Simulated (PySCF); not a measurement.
Match each property card to its molecule.

Structures:
1. `CCCC(N)=O`
2. `O=[P@@]([O-])(O)c1ccoc1`
3. `F[C@@H]1C[C@@H]2CCC[C@@H]2[C@@H]1Cl`
4. `CS[SiH2]OC(C)(C)O[SiH3]`
5. `CCCC[Si@H](S)OC`
6. `N#C[Si@H](N)[SiH3]`

Card P (geometry GFN2-xTB):
- Rotational constants A, B, C: 1.966, 0.500, 0.453 GHz
- HOMO energy (PBE0/pcSseg-1): -6.52 eV
- 13C chemical shifts (computed TMS as zero) by class (GIAO PBE0/pcSseg-1): 100.6 (1 C), 31.3 (2 C), 12.7 (1 C) ppm
- Point group: C1
- Isotropic shieldings of nuclei other than C and H, by class (GIAO PBE0/pcSseg-1): 230 (1 O), 252 (1 O), 377 (1 Si), 395 (1 Si), 687 (1 S) ppm
- Dipole moment (PBE0/pcSseg-1): 3.75 D

Card Q (geometry GFN2-xTB):
- Rotational constants A, B, C: 2.468, 0.580, 0.494 GHz
- Isotropic shieldings of nuclei other than C and H, by class (GIAO PBE0/pcSseg-1): 306 (1 O), 347 (1 Si), 724 (1 S) ppm
- HOMO energy (PBE0/pcSseg-1): -7.36 eV
- Point group: C1

Card R (geometry GFN2-xTB):
- Rotational constants A, B, C: 1.724, 1.029, 0.824 GHz
- 13C chemical shifts (computed TMS as zero) by class (GIAO PBE0/pcSseg-1): 100.9 (1 C), 69.6 (1 C), 51.2 (1 C), 44.5 (1 C), 40.4 (1 C), 40.1 (1 C), 35.4 (1 C), 31.5 (1 C) ppm
- Point group: C1
- Dipole moment (PBE0/pcSseg-1): 3.00 D
- Isotropic shieldings of nuclei other than C and H, by class (GIAO PBE0/pcSseg-1): 386 (1 F), 862 (1 Cl) ppm
- HOMO energy (PBE0/pcSseg-1): -8.20 eV

Card S (geometry GFN2-xTB):
- Rotational constants A, B, C: 8.807, 1.862, 1.582 GHz
- 13C chemical shifts (computed TMS as zero) by class (GIAO PBE0/pcSseg-1): 172.6 (1 C), 39.2 (1 C), 21.5 (1 C), 15.9 (1 C) ppm
- Isotropic shieldings of nuclei other than C and H, by class (GIAO PBE0/pcSseg-1): 154 (1 N), -85 (1 O) ppm
- Dipole moment (PBE0/pcSseg-1): 3.66 D

Card T (geometry GFN2-xTB):
* Rotational constants A, B, C: 3.111, 0.983, 0.891 GHz
* 13C chemical shifts (computed TMS as zero) by class (GIAO PBE0/pcSseg-1): 150.3 (1 C), 140.7 (1 C), 138.9 (1 C), 120.6 (1 C) ppm
* Point group: C1
* HOMO energy (PBE0/pcSseg-1): -2.36 eV
* Isotropic shieldings of nuclei other than C and H, by class (GIAO PBE0/pcSseg-1): 43 (1 O), 171 (2 O), 193 (1 O), 330 (1 P) ppm

Card U (geometry GFN2-xTB):
* Rotational constants A, B, C: 3.811, 2.049, 1.466 GHz
* Dipole moment (PBE0/pcSseg-1): 3.64 D
* Point group: C1
* Isotropic shieldings of nuclei other than C and H, by class (GIAO PBE0/pcSseg-1): -89 (1 N), 253 (1 N), 412 (1 Si), 462 (1 Si) ppm

All species are isolated and taken at one optimised geometry, non-relativistic unless stated. Electronic properties by PySCF. NMR classes are plain means over equivalent atoms (diastereotopic ones count apart unless rotation or inversion swaps them), as if these changed places fast.

Q: Which card belongs to which structure?

A: P = 4, Q = 5, R = 3, S = 1, T = 2, U = 6. What ties each card to its structure:
- 1 (card S), C4H9NO, monoisotopic mass 87.1 u, 6 heavy atoms: 4 C in 4 classes; the least shielded carbon (172.6 ppm) is an amide carbonyl carbon; an asymmetric top with C = 1.582 GHz, the highest such constant on the cards; dipole 3.66 D.
- 2 (card T), [C4H4O4P]-, monoisotopic mass 147.0 u, 9 heavy atoms: 4 C in 4 classes; a HOMO at -2.36 eV for the only species of charge -1; the least shielded carbon (150.3 ppm) is an aromatic CH next to a ring oxygen; an asymmetric top with C = 0.891 GHz.
- 3 (card R), C8H12ClF, monoisotopic mass 162.1 u, 10 heavy atoms: 8 C in 8 classes; the least shielded carbon (100.9 ppm) is an sp3 C–F carbon; an asymmetric top with C = 0.824 GHz; dipole 3.00 D.
- 4 (card P), C4H14O2SSi2, monoisotopic mass 182.0 u, 9 heavy atoms: 4 C in 3 classes; the least shielded carbon (100.6 ppm) is an sp3 carbon bearing two oxygens; an asymmetric top with C = 0.453 GHz, the lowest such constant on the cards; dipole 3.75 D.
- 5 (card Q), C5H14OSSi, monoisotopic mass 150.1 u, 8 heavy atoms: an asymmetric top with C = 0.494 GHz.
- 6 (card U), CH6N2Si2, monoisotopic mass 102.0 u, 5 heavy atoms: an asymmetric top with C = 1.466 GHz; dipole 3.64 D.

Run times: 6 timed runs behind this (PBE0/pcSseg-1 NMR shielding; inputs of 11 to 23 atoms) needed 11 to 93 s of wall time each (median 39 s), on one thread of Arm Neoverse N1 or Arm Neoverse V1 (where recorded). Some hosts were shared, so the times are rough.
